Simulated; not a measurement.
`[OH][GeH2][CH2][GeH2][OH]`. Charge 0, multiplicity 1. Correlated methods include outer-core shells of Ge, which these sets cover unevenly. Scalar relativity is left out up to krypton.

| atom | x (Å) | y (Å) | z (Å) |
| --- | --- | --- | --- |
| O1 | 1.192 | 0.971 | -1.087 |
| Ge2 | -0.541 | 0.565 | -1.361 |
| C3 | -0.889 | -0.812 | -0.044 |
| Ge4 | 0.077 | -0.499 | 1.635 |
| O5 | 1.819 | -0.508 | 1.299 |
| H6 | 1.510 | 1.710 | -1.609 |
| H7 | -0.701 | 0.100 | -2.823 |
| H8 | -1.376 | 1.839 | -1.117 |
| H9 | -0.585 | -1.782 | -0.442 |
| H10 | -1.964 | -0.850 | 0.154 |
| H11 | -0.366 | 0.857 | 2.231 |
| H12 | -0.157 | -1.636 | 2.641 |
| H13 | 1.983 | 0.046 | 0.523 |

Give the diagnostics of a CCSD(T)/def2-TZVPP run (frozen core, the Gaussian-basis code of the program). (Estimate.)

Computed: T1 = 0.0115, largest single amplitude 0.013, largest double 0.012, (T) share of the correlation energy 3.6 %, 9 CCSD cycles. The RHF solution is stable towards an unrestricted one. T1 lies under the customary mark of 0.02 for closed shells.
